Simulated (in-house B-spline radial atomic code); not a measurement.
**Solving the quasi-particle equation for 5f of Hs IX (Hs8+)**

Configuration [Rn] 5f14, start PBE0; correlation leaves out the 4 deepest shells. Computed with an all-electron radial atomic-structure program (B-spline basis): all electrons, scalar-relativistic (spin-free one-electron X2C), finite nucleus, each spin shell either full or empty, empty states to l = 9 with an (l + 1/2)⁻⁴ tail; G0W0 by contour deformation at full frequency.

At the mean-field level ε = -151.176 eV the matrix elements are Σx = -75.383 eV, v_xc = -65.612 eV and Σc(ε) = 0.642 eV, and the slope of the correlation self-energy is dΣc/dω = -0.0357. The quasi-particle energy solves E = ε + Σx − v_xc + Σc(E).

Q: What does the linearised equation give?

A: Z = 1/(1 − dΣc/dω) = 1/1.0357 = 0.9655. The first-order shift is Σx − v_xc + Σc(ε) = -75.383 − (-65.612) + (0.642) = -9.129 eV, so E ≈ ε + Z × shift = -151.176 + 0.9655 × (-9.129) = -159.990 eV.

Q: How does that compare with the full solution and with static screening?

A: Solving the equation at full frequency dependence gives E = -159.976 eV, where Σc = 0.970 eV and the weight is 0.963; the linearised value is off by 14 meV. Leaving Z out would give -160.305 eV. Static COHSEX puts -4.042 eV in place of Σc and gives -164.989 eV, 5.01 eV deeper.

Cost: the calculation behind this took 4.9 s of wall time on one thread of Arm Neoverse V1. The host was shared with other jobs, which can slow a run.
